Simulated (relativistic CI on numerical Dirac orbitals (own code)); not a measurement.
# Line list: Electric-dipole lines, Lr²⁵⁺

Computed by Dirac-Coulomb-Breit CI, KLI orbitals optimised for each configuration, model QED (radiative potential, 1s self-energy scaled to tabulated hydrogen-like ionisation energies), unscaled Slater integrals (own radial code, finite nucleus).

Configurations in the expansion (outside the closed core [Kr] 4d10 4f14): 5s²5p⁶5d¹⁰, 5s²5p⁶5d⁹5f, 5s²5p⁶5d⁹6s, 5s²5p⁶5d⁹5g, 5s²5p⁵5d¹⁰5f, 5s²5p⁶5d⁹6p, 5s²5p⁵5d¹⁰5g, 5s²5p⁶5d⁹6d, 5s5p⁶5d¹⁰5f, 5s²5p⁵5d¹⁰6s, 5s²5p⁶5d⁹7s, 5s²5p⁶5d⁹6f, 5s5p⁶5d¹⁰5g, 5s²5p⁶5d⁹7p, 5s²5p⁵5d¹⁰6p, 5s²5p⁶5d⁹7d, 5s²5p⁶5d⁹6g, 5p⁶5d¹⁰5f², 5p⁶5d⁹5f³, 5p⁶5d⁹5f²6s, 5p⁶5d⁹5f²5g, 5p⁵5d¹⁰5f³, 5p⁶5d⁹5f²6p, 5p⁵5d¹⁰5f²5g. Double excitations out of closed p, d and f shells are left out; levels of such configurations are missing from the list, as are those of other unlisted configurations, and high levels can miss mixing partners. These lack a partner that the ground configuration has and come out too high: 5s²5p⁶5d⁹6d, 5s²5p⁵5d¹⁰6s, 5s²5p⁶5d⁹7s, 5s²5p⁶5d⁹6f, 5s²5p⁶5d⁹7p.

```csv
λ vac (nm),Lower,Upper,A (s⁻¹),log gf,S velocity/length
4.5094,5s²5p⁶5d⁹5f ¹H°5 [22],5s²5p⁵5d¹⁰5f ³G4 [153],2.26e+12,0.79,0.97
4.5131,5s²5p⁶5d⁹5f ³H°4 [16],5s²5p⁵5d¹⁰5f ³G3 [132],2.53e+12,0.73,0.98
4.9864,5s²5p⁶5d¹⁰ ¹S0 [1],5s²5p⁶5d⁹6p ¹P°1 [32],1.35e+12,0.18,0.88
5.5045,5s²5p⁶5d¹⁰ ¹S0 [1],5s²5p⁶5d⁹6p ³D°1 [29],3.17e+12,0.64,0.73
5.8355,5s²5p⁶5d¹⁰ ¹S0 [1],5s²5p⁶5d⁹5f ¹P°1 [27],6.10e+12,0.97,0.61
6.9053,5s²5p⁶5d⁹5f ³P°0 [2],5s²5p⁵5d¹⁰5f ³D1 [68],8.01e+11,0.23,0.76
6.9693,5s²5p⁶5d⁹5f ³P°1 [3],5s²5p⁵5d¹⁰5f ³F2 [69],6.88e+11,0.40,0.77
6.9815,5s²5p⁶5d⁹5f ³P°1 [3],5s²5p⁵5d¹⁰5f ³D1 [68],1.08e+12,0.37,0.77
7.0952,5s²5p⁶5d⁹5f ³D°2 [5],5s²5p⁵5d¹⁰5f ³F2 [69],1.01e+12,0.58,0.78
7.1181,5s²5p⁶5d⁹5f ³D°2 [5],5s²5p⁵5d¹⁰5f ³F3 [67],4.83e+11,0.41,0.82
7.1611,5s²5p⁶5d⁹5f ¹D°2 [11],5s²5p⁵5d¹⁰5f ³D3 [73],7.51e+11,0.61,0.78
7.1905,5s²5p⁶5d⁹5f ³H°5 [4],5s²5p⁶5d⁹5g ³H4 [65],3.98e+11,0.44,0.90
7.1999,5s²5p⁶5d⁹5f ³F°3 [7],5s²5p⁵5d¹⁰5f ³F3 [67],7.64e+11,0.62,0.80
7.2212,5s²5p⁶5d⁹5f ³G°4 [9],5s²5p⁵5d¹⁰5f ³F3 [67],5.81e+11,0.50,0.87
7.2410,5s²5p⁶5d⁹5f ³H°6 [10],5s²5p⁵5d¹⁰5f ³G5 [66],5.08e+11,0.64,0.92
7.2640,5s²5p⁶5d⁹5f ³F°4 [12],5s²5p⁵5d¹⁰5f ³F4 [74],6.40e+11,0.66,0.79
7.2836,5s²5p⁶5d⁹5f ³F°3 [7],5s²5p⁶5d⁹5g ³H4 [65],4.96e+11,0.55,0.88
7.3054,5s²5p⁶5d⁹5f ³G°4 [9],5s²5p⁶5d⁹5g ³H4 [65],4.60e+11,0.52,0.81
7.3189,5s²5p⁶5d⁹5f ³G°5 [13],5s²5p⁵5d¹⁰5f ³F4 [74],5.47e+11,0.60,0.88
7.3568,5s²5p⁶5d⁹5f ¹F°3 [14],5s²5p⁵5d¹⁰5f ³F4 [74],4.64e+11,0.53,0.82
7.3574,5s²5p⁶5d⁹5f ¹F°3 [14],5s²5p⁵5d¹⁰5f ³D3 [73],6.78e+11,0.59,0.83
7.3902,5s²5p⁶5d⁹5f ³F°4 [12],5s²5p⁵5d¹⁰5f ³G5 [66],5.42e+11,0.69,0.84
7.4053,5s²5p⁶5d⁹6s ¹D2 [8],5s²5p⁵5d¹⁰6s ¹P°1 [63],1.19e+12,0.47,0.85
7.4231,5s²5p⁶5d⁹6s ³D3 [6],5s²5p⁵5d¹⁰6s ³P°2 [59],1.15e+12,0.68,0.84
7.4280,5s²5p⁶5d⁹6p ³F°4 [30],5s²5p⁵5d¹⁰6p ³D3 [114],1.04e+12,0.78,0.75
7.4396,5s²5p⁶5d⁹5f ³H°4 [16],5s²5p⁶5d⁹5g ³I5 [79],1.04e+12,0.98,0.97
7.4470,5s²5p⁶5d⁹5f ³G°5 [13],5s²5p⁵5d¹⁰5f ³G5 [66],4.26e+11,0.59,0.81
7.4516,5s²5p⁶5d⁹5f ³G°4 [9],5s²5p⁶5d⁹5g ¹H5 [60],7.57e+11,0.84,0.96
7.4590,5s²5p⁶5d⁹5f ³H°5 [4],5s²5p⁶5d⁹5g ³I6 [55],1.01e+12,1.04,0.99
7.4674,5s²5p⁶5d⁹5f ³G°3 [21],5s²5p⁶5d⁹5g ³H4 [84],7.96e+11,0.78,0.93
7.6281,5s²5p⁶5d⁹5f ³G°4 [24],5s²5p⁶5d⁹5g ³H5 [83],9.74e+11,0.97,0.91
7.6344,5s²5p⁶5d⁹5f ³H°5 [4],5s²5p⁵5d¹⁰5f ³G4 [51],3.50e+11,0.44,0.97
7.6352,5s²5p⁶5d⁹5f ³H°6 [10],5s²5p⁶5d⁹5g ³I7 [54],9.88e+11,1.11,1.00
7.6575,5s²5p⁶5d⁹5f ¹H°5 [22],5s²5p⁶5d⁹5g ¹I6 [80],1.01e+12,1.06,0.97
7.6647,5s²5p⁶5d⁹5f ¹F°3 [23],5s²5p⁶5d⁹5g ³G4 [82],7.45e+11,0.77,0.89
7.6676,5s²5p⁶5d⁹5f ³G°5 [13],5s²5p⁶5d⁹5g ³H6 [61],9.07e+11,1.02,0.95
8.4195,5s²5p⁶5d⁹5f ³H°5 [4],5s²5p⁶5d⁹6d ³G4 [39],2.05e+11,0.29,0.88
11.741,5s²5p⁶5d⁹6p ³F°3 [26],5s²5p⁶5d⁹6d ³G4 [39],3.77e+11,0.85,0.98
14.008,5s²5p⁶5d⁹6s ³D3 [6],5s²5p⁶5d⁹6p ³D°3 [33],1.20e+11,0.39,0.92
14.377,5s²5p⁶5d⁹6s ³D3 [6],5s²5p⁶5d⁹6p ³F°4 [30],1.91e+11,0.73,1.06
15.539,5s²5p⁶5d⁹6d ³G4 [39],5s²5p⁶5d⁹6f ³H°5 [92],2.82e+11,1.05,0.96
16.765,5s²5p⁶5d⁹6d ³G5 [44],5s²5p⁶5d⁹6f ³H°6 [96],2.50e+11,1.14,0.95
16.839,5s²5p⁶5d⁹6d ³F4 [48],5s²5p⁶5d⁹6f ³G°5 [100],2.09e+11,0.99,0.96
17.911,5s²5p⁶5d⁹6f ³H°6 [96],5s²5p⁶5d⁹6g ³I7 [139],2.54e+11,1.26,0.98
18.433,5s²5p⁶5d⁹6p ³F°4 [30],5s²5p⁶5d⁹6d ³G5 [44],1.49e+11,0.92,0.97
```

Terms are leading LS components. Brackets give the number of a level in order of energy, since labels repeat. The list gives strong lines, with weight on those to low levels, among the lowest 195 of 4126 levels, so that lines to higher ones, which can be the strongest, are missing. Levels whose partners in the same complex of configurations lie outside the list can be far off, and so can their lines. Rates are taken at the computed energies, electric ones in the length gauge. A velocity-to-length ratio far from 1 marks an uncertain rate.

At this charge energies of transitions that change n are usually good to better than 1 %, and those within a shell (Δn = 0) to a few per cent.

LS names give the leading component of a level, which can be under half, so a name can repeat, a term be missing and a line seem to break the LS rules.

Run time: the calculation behind this needed 4.7 s on one thread of Arm Neoverse V2. The host was shared with other jobs, which can slow a run.
